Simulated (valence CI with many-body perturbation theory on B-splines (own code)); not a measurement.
Values are calculated unless marked as measured or tabulated.
## Run record, Ds¹⁰⁵⁺

The program does CI of the valence electrons with many-body perturbation theory for a frozen closed Dirac-Fock core.

Command, and the settings that its task file holds:

```sh
python run_cv.py task.json out
```

```
atom Ds  Z=110  mass_number=282  rms_radius_fm=6.0522
core [He]
valence 2s2 2p1
avg = 1
basis = S
breit = 1
cap = 10000
capref = 1200
cscale = 1
de = 0.0
dress = 0
eps = 2e-08
extrap = 1
h = 0.27
hh = 1
l2 = 3
lcore = 6
maxit = 60
n2 = 5
natural = 1
nlev = 20
nno = [3, 3, 3, 2, 1]
nroot = 26
ns = 2
nsp = [3, 3, 2, 1, 0]
pt2 = 1
qed = 1
rpa = 1
s1 = 1
s2 = 1
s3 = 1
screen = 1
tol = 2e-05
whole = 1
```

Log. The first blocks belong to the next ion, which gives the ionisation energy. Fields: 2J, parity (1 odd), roots, reference size, generating configurations, candidates as configurations/state functions, variational space P, stored matrix elements, Davidson steps; e2 is the range of second-order energies in hartree. The first line gives the box (bohr), its intervals, the orbitals and the steps of their self-consistent field. Window is the range of levels sought, series limit the energy at which the first omitted orbital would enter, core excitation an estimate of the first excitation out of the core, left out the lowest levels not solved, and shifts from estimates the range by which levels moved from their first estimate, all in cm⁻¹.

```
rmax 0.6 intervals 50 orbitals 36 references ['2s2 2p', '2s 2p2', '2p3'] scf 2 t 0.4
2J=0 par=0 roots 2 ref 15 generators 2 cand 92/92 P 107/107 nnz 0 it 0
   second order: generators 3 cand 0/0 e2 -0.00000 -0.00000
2J=0 par=1 roots 2 ref 11 generators 3 cand 73/73 P 84/84 nnz 0 it 0
   second order: generators 3 cand 0/0 e2 -0.00000 -0.00000
2J=2 par=1 roots 2 ref 28 generators 2 cand 188/188 P 215/215 nnz 0 it 0
2J=2 par=1 roots 2 ref 28 generators 2 cand 1/1 P 216/216 nnz 0 it 0
   second order: generators 2 cand 0/0 e2 -0.00000 -0.00000
reference levels 291, estimated 100, window 240753347 1/cm; series limit 351626060, core excitation 1196082220
2J=1 par=1 roots 7 ref 32 generators 6 cand 172/231 P 1414/2068 nnz 0 it 4
2J=1 par=1 roots 7 ref 32 generators 6 cand 121/148 P 1438/2111 nnz 0 it 4
   second order: generators 11 cand 242/296 e2 -0.00000 -0.00000
2J=1 par=0 roots 8 ref 34 generators 7 cand 171/214 P 1400/2077 nnz 0 it 4
2J=1 par=0 roots 8 ref 34 generators 7 cand 132/150 P 1424/2116 nnz 0 it 3
   second order: generators 10 cand 108/111 e2 -0.00000 -0.00000
2J=3 par=1 roots 5 ref 47 generators 5 cand 275/480 P 1473/2891 nnz 1.1e+06 it 4
2J=3 par=1 roots 5 ref 47 generators 5 cand 105/136 P 1493/2932 nnz 1.1e+06 it 4
   second order: generators 7 cand 274/507 e2 -0.00000 -0.00000
2J=3 par=0 roots 5 ref 45 generators 6 cand 585/1166 P 1441/2873 nnz 1.1e+06 it 4
2J=3 par=0 roots 5 ref 45 generators 6 cand 422/837 P 1474/2937 nnz 1.2e+06 it 3
   second order: generators 8 cand 389/773 e2 -0.00000 -0.00000
2J=5 par=0 roots 3 ref 39 generators 4 cand 589/1446 P 1394/3056 nnz 1.3e+06 it 4
2J=5 par=0 roots 3 ref 39 generators 4 cand 380/929 P 1416/3109 nnz 1.3e+06 it 3
   second order: generators 6 cand 358/876 e2 -0.00000 -0.00000
2J=5 par=1 roots 2 ref 36 generators 2 cand 393/889 P 1365/3022 nnz 1.3e+06 it 4
2J=5 par=1 roots 2 ref 36 generators 3 cand 364/870 P 1388/3078 nnz 1.3e+06 it 3
   second order: generators 4 cand 341/814 e2 -0.00000 -0.00000
left out: unestimated 349190547, estimated 262929283, shifts from estimates -0 to 4
```

Task: What became of the run, and why?

Result: It gave no result: the setting left no core shell for the response of the core. The program said: "need at least one array to concatenate".

Timing: the calculation behind this lasted 4.8 s of wall time on one thread of Arm Neoverse N1. The host was shared, so the time is rough.
